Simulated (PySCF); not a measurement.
Al(F)2(Cl)(OH2) (AlClF2H2O), SMILES O.[F][Al]([F])[Cl] (of its parts, which are bonded in the computed structure), neutral, multiplicity 1. Atoms are numbered in the order given.

```xyz
7

Al     0.1965     0.2505     0.0000
F      0.8835     0.7882    -1.4242
F      0.8835     0.7882     1.4242
Cl    -1.8507    -0.1781     0.0000
O      1.1861    -1.4349     0.0000
H      1.7581    -1.4686     0.7820
H      1.7581    -1.4686    -0.7820
```

Coordinates come from a PBE0-D3(BJ)/def2-SVP optimisation.

Method: PySCF with PBE0/def2-TZVP.

ESP charges are fitted to the potential on shells at 1.4 to 2.0 van der Waals radii. Atomic charges (e):

```
atom  ESP fit    IAO
----  -------  -----
Al1      0.92   1.37
F2      -0.43      ?
F3      -0.43      ?
Cl4     -0.29  -0.39
O5      -0.69      ?
H6       0.46      ?
H7       0.46      ?
```

**Question.** Complete the blanks. (Estimate from the structure and the level; the computed values follow.)

**Answer.** 
- F2, IAO: -0.60
- F3, IAO: -0.60
- O5, IAO: -0.61
- H6, IAO: 0.41
- H7, IAO: 0.41
